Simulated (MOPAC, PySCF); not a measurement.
C4H8S, SMILES `CSC1CC1` (C–S–C–C torsion 144°), neutral singlet in the gas phase. 

Cartesian coordinates (Å):
SMILES: S(C1CC1)C
```xyz
13

C      2.1966     0.2752     0.0629
S      0.7400     1.3480     0.1743
C     -0.5309     0.2005    -0.3099
C     -1.8696     0.3264     0.3658
C     -0.9971    -0.8609     0.6542
H      2.0886    -0.5873     0.7221
H      3.0528     0.8695     0.3839
H      2.3592    -0.0582    -0.9630
H     -0.5409    -0.0541    -1.3644
H     -2.7514     0.1881    -0.2468
H     -1.9654     1.0766     1.1401
H     -0.5099    -0.9003     1.6201
H     -1.2797    -1.8219     0.2416
```
Charge 0, spin multiplicity 1.

All levels are single points at this geometry (TPSSh-D3(BJ)/def2-TZVP); Pople sets use spherical d functions. Orbital energies aren't observables, and empty levels follow the basis.

HF/3-21G in PySCF gives gap (eV) = 14.95.

Estimate the gap (eV) from each of these levels: TPSSh-D3(BJ)/def2-TZVP in PySCF; B3LYP/6-311+G** in PySCF; PBE/6-31G* in PySCF; HF/STO-3G in PySCF; PM3 in MOPAC.


| level | gap (eV) |
|---|---|
| TPSSh-D3(BJ)/def2-TZVP in PySCF | 6.19 |
| B3LYP/6-311+G** in PySCF | 6.11 |
| PBE/6-31G* in PySCF | 5.37 |
| HF/STO-3G in PySCF | 18.72 |
| PM3 in MOPAC | 9.35 |
